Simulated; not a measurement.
An input meant for Cu(THT)(OtBu) (C8H17CuOS) (charge 0, singlet; scaled by 0.92).

```yaml
crystal:
  periodic: [false, false, false]
  atoms:
    - {symbol: Cu, position_ang: [-0.048624, -0.222652, 0.241654]}
    - {symbol: S, position_ang: [0.034110, -0.110577, 2.225144]}
    - {symbol: C, position_ang: [-0.404353, 1.537365, 2.525384]}
    - {symbol: C, position_ang: [0.782692, 2.218277, 2.873907]}
    - {symbol: C, position_ang: [1.862007, 1.569584, 2.236313]}
    - {symbol: C, position_ang: [1.697318, 0.201352, 2.499004]}
    - {symbol: H, position_ang: [-1.105729, 1.544710, 3.263443]}
    - {symbol: H, position_ang: [-0.824887, 1.886967, 1.667769]}
    - {symbol: H, position_ang: [0.718903, 3.203181, 2.615202]}
    - {symbol: H, position_ang: [0.916439, 2.181288, 3.886045]}
    - {symbol: H, position_ang: [1.826728, 1.726753, 1.226741]}
    - {symbol: H, position_ang: [2.764946, 1.905978, 2.573891]}
    - {symbol: H, position_ang: [2.229520, -0.415395, 1.889673]}
    - {symbol: H, position_ang: [1.899769, -0.030905, 3.472039]}
    - {symbol: O, position_ang: [-0.014484, -0.175153, -1.411212]}
    - {symbol: C, position_ang: [-0.690672, -0.997028, -2.144073]}
    - {symbol: C, position_ang: [-2.082246, -0.837859, -1.909206]}
    - {symbol: C, position_ang: [-0.395344, -0.683519, -3.496270]}
    - {symbol: C, position_ang: [-0.312024, -2.337965, -1.870332]}
    - {symbol: H, position_ang: [-2.659158, -1.429833, -2.510501]}
    - {symbol: H, position_ang: [-2.292419, -1.069451, -0.935250]}
    - {symbol: H, position_ang: [-2.345351, 0.136082, -2.061205]}
    - {symbol: H, position_ang: [-0.647064, 0.286620, -3.685278]}
    - {symbol: H, position_ang: [-0.894528, -1.285610, -4.152456]}
    - {symbol: H, position_ang: [0.606687, -0.781200, -3.659485]}
    - {symbol: H, position_ang: [-0.531079, -2.562799, -0.896651]}
    - {symbol: H, position_ang: [0.695327, -2.441531, -1.994791]}
    - {symbol: H, position_ang: [-0.786494, -3.016690, -2.469517]}
basis:
  gaussian: {orbitals: def2-TZVP, fitting: {mean_field: def2-universal-jkfit}}
magnetization: {spin_polarized: true, initial_magnetization: 4}
hamiltonian: {xc: {name: SPW92}}
scf: {lower_state_search: full}
output: {forces: true}
```

```sh
$ dft run in.yaml --threads 2 --pin off --events-out ev --progress --plain --max-ram 22528MiB --backend cuda --devices 0, --max-vram 18GiB
```

Output, abridged:

```
Functional definition: SPW92
1375 factors; integrals over basis functions are off by at most 8.7e-1 eV
mean field evaluation 1: about -65806.1957 eV, gradient 1.4e2 eV
mean field evaluation 2: about -65806.1838 eV, gradient 1.4e2 eV
mean field evaluation 4: about -65840.7573 eV, gradient 8.9e1 eV
mean field evaluation 8: about -65879.5155 eV, gradient 2.1e1 eV
mean field evaluation 16: about -65882.1377 eV, gradient 5.0e-1 eV
mean field evaluation 32: about -65882.1388 eV, gradient 2.5e-5 eV
mean field evaluation 64: about -65882.1256 eV, gradient 1.7e0 eV
mean field evaluation 96: about -65880.7296 eV, gradient 2.4e0 eV
mean field evaluation 128: about -65822.4528 eV, gradient 1.1e2 eV
mean field evaluation 160: about -65860.7455 eV, gradient 5.1e1 eV
mean field evaluation 192: about -65881.6818 eV, gradient 5.8e0 eV
mean field evaluation 224: about -65781.8758 eV, gradient 1.4e2 eV
mean field evaluation 256: about -65882.1388 eV, gradient 7.1e-5 eV
mean field evaluation 288: about -65688.6840 eV, gradient 2.1e2 eV
mean field evaluation 320: about -65878.9888 eV, gradient 3.2e1 eV
mean field evaluation 352: about -65881.8738 eV, gradient 2.1e0 eV
mean field evaluation 384: about -65882.1388 eV, gradient 9.2e-3 eV
mean field evaluation 416: about -65882.1388 eV, gradient 1.4e-3 eV
mean field -65882.13884486 eV, -2421.1239460310 hartree, gradient 1.3e-5 eV, S^2 6.002339; 19 other end points of the search recorded, 0 dependent functions left out
reference -65882.13891302 eV, -2421.1239485357 hartree; 61, 57 occupied and 402, 406 virtual orbitals, 1375 factors
Total energy: -65882.13891302 eV, -2421.1239485357 hartree
Atom 0 at    -0.048624    -0.222652     0.241654 Å, force    -0.285673    -0.009613     1.482360 eV/Å
Atom 1 at     0.034110    -0.110577     2.225144 Å, force    -2.311448    -2.827799     1.392060 eV/Å
Atom 2 at    -0.404353     1.537365     2.525384 Å, force     1.110446    -1.125548     1.244483 eV/Å
Atom 3 at     0.782692     2.218277     2.873907 Å, force    -0.288738     0.852200     0.306163 eV/Å
Atom 4 at     1.862007     1.569584     2.236313 Å, force     0.843320     0.426117     0.105314 eV/Å
Atom 5 at     1.697318     0.201352     2.499004 Å, force    -0.129100     0.079184     0.669446 eV/Å
Atom 6 at    -1.105729     1.544710     3.263443 Å, force    -2.633758     0.006965     2.220512 eV/Å
Atom 7 at    -0.824887     1.886967     1.667769 Å, force    -1.806512     1.115864    -3.565232 eV/Å
Atom 8 at     0.718903     3.203181     2.615202 Å, force    -0.168652     3.402588    -0.850348 eV/Å
Atom 9 at     0.916439     2.181288     3.886045 Å, force     0.413230     0.010654     3.366359 eV/Å
Atom 10 at     1.826728     1.726753     1.226741 Å, force    -0.057679     0.587601    -3.434243 eV/Å
Atom 11 at     2.764946     1.905978     2.573891 Å, force     2.983325     1.184605     0.886980 eV/Å
Atom 12 at     2.229520    -0.415395     1.889673 Å, force     1.678650    -2.438870    -2.172944 eV/Å
Atom 13 at     1.899769    -0.030905     3.472039 Å, force     0.924479    -0.927286     3.359238 eV/Å
Atom 14 at    -0.014484    -0.175153    -1.411212 Å, force     1.858566     2.197838    -1.045298 eV/Å
Atom 15 at    -0.690672    -0.997028    -2.144073 Å, force     0.030262    -0.262944    -2.577829 eV/Å
Atom 16 at    -2.082246    -0.837859    -1.909206 Å, force    -0.883278     0.301904     0.646391 eV/Å
Atom 17 at    -0.395344    -0.683519    -3.496270 Å, force    -0.057162    -0.018557    -0.709746 eV/Å
Atom 18 at    -0.312024    -2.337965    -1.870332 Å, force     0.356130    -0.679062     0.716807 eV/Å
Atom 19 at    -2.659158    -1.429833    -2.510501 Å, force    -1.518967    -2.009192    -2.057825 eV/Å
Atom 20 at    -2.292419    -1.069451    -0.935250 Å, force    -0.860441    -0.590680     3.176857 eV/Å
Atom 21 at    -2.345351     0.136082    -2.061205 Å, force    -0.962577     3.125416    -0.426529 eV/Å
Atom 22 at    -0.647064     0.286620    -3.685278 Å, force    -0.818156     3.116365    -0.723629 eV/Å
Atom 23 at    -0.894528    -1.285610    -4.152456 Å, force    -1.616316    -1.942548    -2.131332 eV/Å
Atom 24 at     0.606687    -0.781200    -3.659485 Å, force     3.233694    -0.320983    -0.624818 eV/Å
Atom 25 at    -0.531079    -2.562799    -0.896651 Å, force    -0.634391    -0.908713     3.126684 eV/Å
Atom 26 at     0.695327    -2.441531    -1.994791 Å, force     3.250969    -0.423863    -0.380606 eV/Å
Atom 27 at    -0.786494    -3.016690    -2.469517 Å, force    -1.650223    -1.921643    -1.999274 eV/Å
Dipole moment:    -0.035777    -0.093395    -0.003098 e Å
```

**Question.** Something in this input is off. What?

**Answer.** The spin is set far too high (4 unpaired electrons typed, 0 in the singlet as meant). The run converged. The result belongs to that input, not to the species as meant.

Cost: the calculation behind this (28 atoms in its input) needed 37 s on one NVIDIA H100 GPU, with 2 threads of AMD EPYC 7R13. The host and GPU were shared, so the time is rough. The program was a development build.
